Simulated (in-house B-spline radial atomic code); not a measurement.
A run on Ir⁻ that did not converge. Method: scalar-relativistic (X2C) PBE0, spin-polarised, spherical fractional occupations, Fermi nucleus of rms radius 5.4032 fm; computed with an all-electron radial atomic-structure program (B-spline basis).

Command:
```bash
python run_scf.py task.json out
```
Settings (nuclear radius in fm, mass in u):
```
Z                77
configuration    [Xe] 4f14 5d8 6s2
hamiltonian      x2c
method           pbe0
spin_polarised   True
nucleus          fermi
rms_radius       5.4032
atomic_mass      192.96292
speed_of_light   137.035999084
```

First and last ten iterations of the last attempt (damped for 15 steps, keeping 80 % of the old Fock matrix, then DIIS):
```
 iter        energy (Eh)    residual
    1      -17827.105234    6.25e-01
    2      -17806.110702    3.83e-01
    3      -17829.126389    9.91e-02
    4      -17829.332729    5.33e-02
    5      -17829.392468    3.29e-02
    6      -17829.415399    2.18e-02
    7      -17829.426584    1.56e-02
    8      -17829.432834    1.14e-02
    9      -17829.436542    8.47e-03
   10      -17829.438798    6.36e-03
  111      -17829.415532    1.60e-02
  112      -17827.678627    9.12e-02
  113      -17827.726740    8.97e-02
  114      -17827.695973    9.05e-02
  115      -17827.732327    8.95e-02
  116      -17827.727052    8.96e-02
  117      -17827.710043    9.00e-02
  118      -17827.763875    8.85e-02
  119      -17827.741171    8.91e-02
  120      -17827.757055    8.86e-02
 not converged after 120 iterations
```

The smallest residual met was 2.4e-03; the threshold is about 8e-07. No energy from this run should be used.Radii and densities under X2C are those of the two-component orbitals, without the picture-change correction, which makes inner s shells of heavy atoms about 5 % too small.

Timing: the run behind this lasted 7.6 s of wall time on one thread (processor not recorded).
